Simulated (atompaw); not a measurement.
## Pseudopotential generation for zirconium (Zr): PAW (atompaw), PBE, scalar-relativistic.

```
Element                 : zirconium
Generator               : atompaw 4.2.0.5
Type                    : PAW
Functional              : PBE
Relativity              : scalar-relativistic
Frozen core             : [Ar] 3d10
Valence charge          : 12
Reference configuration : 4s2 4p6 4d2 5s2 5p0
Partial waves           : 4s (bound): rc 1.35 bohr; 5s (bound): rc 2.10 bohr; 4p (bound): rc 1.95 bohr; 5p (bound, empty): rc 2.45 bohr; 4d (bound): rc 1.60 bohr; 4d channel at 1.65 Ry: rc 2.45 bohr
Local potential         : troulliermartins scheme with l = 3 at 1 Ry, radius 2.20 bohr
Core correction         : smooth core density matched at 2.15 bohr
Augmentation charge     : sinc compensation charge, radius 2.40 bohr; PAW radius 2.45 bohr; waves and projectors: custom rrkj vanderbiltortho
```

All-electron outer shells of the reference configuration (PBE, scalar-relativistic, ld1.x):

```tsv
shell	level (eV)	outermost node (bohr)	outermost maximum (bohr)
3p	-317.66	0.18	0.40
3d	-174.71	–	0.35
4s	-54.50	0.55	1.08
4p	-32.46	0.56	1.17
5s	-4.44	1.47	3.15
4d	-3.60	0.58	1.59
5p	-1.47	1.70	4.15
```

Task: Does this generation succeed?

Result: No. atompaw 4.2.0.5 stopped with "atompaw: The overlap operator has at least one negative eigenvalue!": the overlap operator built from these waves and projectors is not positive definite.

Timing: the atompaw run behind this lasted 7.1 s of wall time on one thread (processor not recorded).
